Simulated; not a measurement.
Reactions of C2H7NOSi (`CN[SiH2]C=O`).

Computed with an electronic-structure code on PBE0-D4/def2-TZVP structures; ΔE is electronic, products minus reactants. CCSD(T)/CBS adds triple-zeta CCSD(T) − MP2 to the extrapolated MP2 energy (def2 sets, frozen cores). This one scheme is used for every species. def2 core potentials past Kr. For Ga, Sb, Se, Zr outer-core shells are correlated without core-valence functions, which leaves a few kJ/mol of doubt a bond. Scalar relativity is left out up to krypton. One conformer a species, not always the lowest. Close contacts that the SMILES don't draw, and that count in the energies: H···Zr 2.72 Å in `C[Se][Zr]([F])([F])[Cl]`.

Task: Order these by ΔE at CCSD(T)/CBS, lowest first. (Best estimate.)
A. `CN[SiH2]C=O` + `[F][Zr]([F])([Cl])[SeH]` → `C[Se][Zr]([F])([F])[Cl]` + `N[SiH2]C=O`
B. `CN[SiH2]C=O` + `[NH2][GaH][SiH3]` → `[NH2][GaH][SiH2]C=O` + `CN[SiH3]`
C. `CN[SiH2]C=O` + `CCSS` → `CCSSC` + `N[SiH2]C=O`
D. `CN[SiH2]C=O` + `[NH2][SbH2]` → `O=C[NH][SbH2]` + `CN[SiH3]`
E. `CN[SiH2]C=O` + `CBO` → `CBOC=O` + `CN[SiH3]`
F. `CN[SiH2]C=O` + H₂O → `CN[SiH2]O` + `C=O`

Result: F (-117.7 kJ/mol), D (-73.7 kJ/mol), C (-42.9 kJ/mol), A (-34.6 kJ/mol), E (-11.8 kJ/mol), B (+7.3 kJ/mol).

Largest T1 diagnostic: 0.017, for `O=C[NH][SbH2]`.

Wall times of runs on species here: PBE0-D4/def2-TZVP vibrational analysis (14 runs), 0.8 s to 3.1 min each. They ran on 2 to 4 threads of various AMD EPYC, Arm Neoverse and Intel Xeon processors (where recorded), plus one NVIDIA H100 GPU for one of the runs. Some shared hosts and GPUs; development build.
